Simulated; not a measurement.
The hafnium ion Hf3+, 69 electrons, occupied as [Xe] 4f14 5d1.

All-electron calculation, scalar-relativistic Kohn-Sham, PBE, spin-polarised, spherical densities, finite nucleus; open shells are filled with parallel spins first (spin-orbit coupling, left out, can overturn this in heavy ions); Fermi nuclear charge, rms radius 5.347 fm. Program: a radial shooting solver on a logarithmic mesh with Libxc functionals.

Energy parts (eV):
| part | energy |
|---|---|
| total | -410199.51 |
| kinetic | 449302.20 |
| electron-nucleus | -1009948.76 |
| Hartree | 158797.12 |
| exchange-correlation | -8350.07 |

Orbitals (lengths in bohr, moments of r in powers of bohr; r(max) is where P^2 peaks):
orbital  occ.  eigenvalue (eV)       <r^4>   r(max)
1s up       1        -65292.85   6.624e-07  0.01190
1s down     1        -65292.85   6.624e-07  0.01190
2s up       1        -11189.69   0.0001007  0.06807
2s down     1        -11189.64   0.0001007  0.06807
2p up       3        -9830.682  0.00007815  0.05567
2p down     3        -9830.651  0.00007815  0.05567
3s up       1        -2570.675    0.003732   0.1921
3s down     1        -2570.672    0.003732   0.1921
3p up       3        -2164.494    0.003986   0.1898
3p down     3        -2164.490    0.003986   0.1898
3d up       5        -1683.203    0.003093   0.1546
3d down     5        -1683.183    0.003093   0.1546
4s up       1        -539.6989     0.08912   0.4374
4s down     1        -539.6763     0.08912   0.4374
4p up       3        -406.4179      0.1188   0.4582
4p down     3        -406.3979      0.1188   0.4582
4d up       5        -234.0223      0.1799   0.4710
4d down     5        -233.9956      0.1797   0.4710
4f up       7         -44.1902      0.8990   0.4547
4f down     7         -44.0784      0.8711   0.4546
5s up       1         -94.4511       3.061    1.016
5s down     1         -93.9843       3.025    1.014
5p up       3         -62.8163       6.043    1.157
5p down     3         -62.1617       5.966    1.154
5d up       1         -27.5236       31.72    1.576
5d down     0         -26.6358       31.23    1.567
6s up       0         -26.2676       105.1    2.534
6s down     0         -25.3787       102.6    2.531
6p up       0         -19.5730       220.0    3.077

The highest occupied level is 5d up at -27.524 eV. The electron density at the nucleus is 1.282e+06 e/bohr^3 (large components only).

Time and hardware: the run behind this took 0.31 s on one thread of Arm Neoverse V2. The host was shared, so the time is rough.
